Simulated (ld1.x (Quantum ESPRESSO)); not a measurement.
**Re PAW: all-electron and pseudo phase curves**

ld1.x (Quantum ESPRESSO) 7.5 input, shortened:

```
&input
   title='Re', zed=75., rel=1, dft='PBESOL', iswitch=3,
   config='[Xe] 4f14 5d4 6s0 6p0'
 /
 &inputp
   pseudotype=3, lpaw=.true., tm=.true., lloc=-1, rcloc=1.60,
   nlcc=.true., new_core_ps=.true., rcore=1.75,
   which_augfun='BESSEL', rmatch_augfun=1.25
 /
6
5S  1  0   2.00   0.00  1.50  2.05  0.0
6S  2  0   0.00   0.00  1.50  2.05  0.0
5P  2  1   6.00   0.00  1.55  1.95  0.0
6P  3  1   0.00   0.00  1.55  1.95  0.0
5D  3  2   4.00   0.00  2.10  2.50  0.0
5D  3  2   0.00  -1.25  2.10  2.50  0.0
 &test
   configts(1)='5s2 5p6 5d4 6s0 6p0'
 /
```

The phase is arctan(r·u′/u) with u = r·R(r), unwrapped; energies in Ry, scanned from -10 to 5 Ry. A pole is an energy at which the radial function vanishes at the test radius. The pseudo phase is shifted by a multiple of π to meet the all-electron one at the reference energy, and phase errors are pseudo minus all-electron; the curves can meet again beyond the range given. Levels narrower than the energy grid can be missing from the lists of poles. n/a: not evaluated, since a narrow level or a reset projector energy made the automatic matching unsafe.

```
channel  radius (bohr)  reference energy (Ry)  poles, all-electron       poles, pseudo  unbroken range about the reference energy with phases within 0.05 rad  phase error 1 Ry above the reference energy (rad)
      s           2.69                  -2.16                -0.29               -0.29                                                                    n/a                                                n/a
      p           2.69                  -1.57          -5.57, 1.35         -5.57, 1.35                                                        the whole range                                             +0.000
      d           2.69                  -2.43          -2.06, 4.13  -3.27, -2.07, 1.00                                                           -2.6 to -0.5                                             -0.001
```

The ghost test of this file was not conclusive. Its overlap operator is not positive definite in a basis up to 400 Ry (lowest eigenvalue p -0.07, d -2.72), so the file is unfit for use: the generalised eigenproblem breaks down once the basis is large enough, and its test numbers describe a broken file.

Phases in the d channel:

```json
{"E (Ry)": "-10.00", "all-electron": "1.440", "pseudo": "4.585"}
{"E (Ry)": "-9.52", "all-electron": "1.436", "pseudo": "4.582"}
{"E (Ry)": "-9.04", "all-electron": "1.431", "pseudo": "4.578"}
{"E (Ry)": "-8.56", "all-electron": "1.426", "pseudo": "4.574"}
{"E (Ry)": "-8.08", "all-electron": "1.420", "pseudo": "4.569"}
{"E (Ry)": "-7.60", "all-electron": "1.414", "pseudo": "4.564"}
{"E (Ry)": "-7.12", "all-electron": "1.406", "pseudo": "4.558"}
{"E (Ry)": "-6.64", "all-electron": "1.398", "pseudo": "4.551"}
{"E (Ry)": "-6.16", "all-electron": "1.388", "pseudo": "4.544"}
{"E (Ry)": "-5.68", "all-electron": "1.375", "pseudo": "4.535"}
{"E (Ry)": "-5.20", "all-electron": "1.359", "pseudo": "4.525"}
{"E (Ry)": "-4.72", "all-electron": "1.339", "pseudo": "4.514"}
{"E (Ry)": "-4.24", "all-electron": "1.309", "pseudo": "4.503"}
{"E (Ry)": "-3.76", "all-electron": "1.259", "pseudo": "4.513"}
{"E (Ry)": "-3.28", "all-electron": "1.153", "pseudo": "2.761"}
{"E (Ry)": "-2.80", "all-electron": "0.631", "pseudo": "0.459"}
{"E (Ry)": "-2.32", "all-electron": "-1.373", "pseudo": "-1.375"}
{"E (Ry)": "-1.84", "all-electron": "-1.651", "pseudo": "-1.656"}
{"E (Ry)": "-1.36", "all-electron": "-1.759", "pseudo": "-1.759"}
{"E (Ry)": "-0.88", "all-electron": "-1.851", "pseudo": "-1.857"}
{"E (Ry)": "-0.40", "all-electron": "-1.977", "pseudo": "-2.061"}
{"E (Ry)": "0.08", "all-electron": "-2.219", "pseudo": "-3.375"}
{"E (Ry)": "0.56", "all-electron": "-2.855", "pseudo": "-4.538"}
{"E (Ry)": "1.04", "all-electron": "-3.852", "pseudo": "-4.722"}
{"E (Ry)": "1.52", "all-electron": "-4.296", "pseudo": "-4.803"}
{"E (Ry)": "2.00", "all-electron": "-4.473", "pseudo": "-4.859"}
{"E (Ry)": "2.48", "all-electron": "-4.566", "pseudo": "-4.909"}
{"E (Ry)": "2.96", "all-electron": "-4.625", "pseudo": "-4.963"}
{"E (Ry)": "3.44", "all-electron": "-4.666", "pseudo": "-5.026"}
{"E (Ry)": "3.92", "all-electron": "-4.699", "pseudo": "-5.112"}
{"E (Ry)": "4.40", "all-electron": "-4.728", "pseudo": "-5.238"}
{"E (Ry)": "4.88", "all-electron": "-4.754", "pseudo": "-5.447"}
```

Cost: the calculation behind this took 1.3 s of wall time on one thread (processor not recorded).
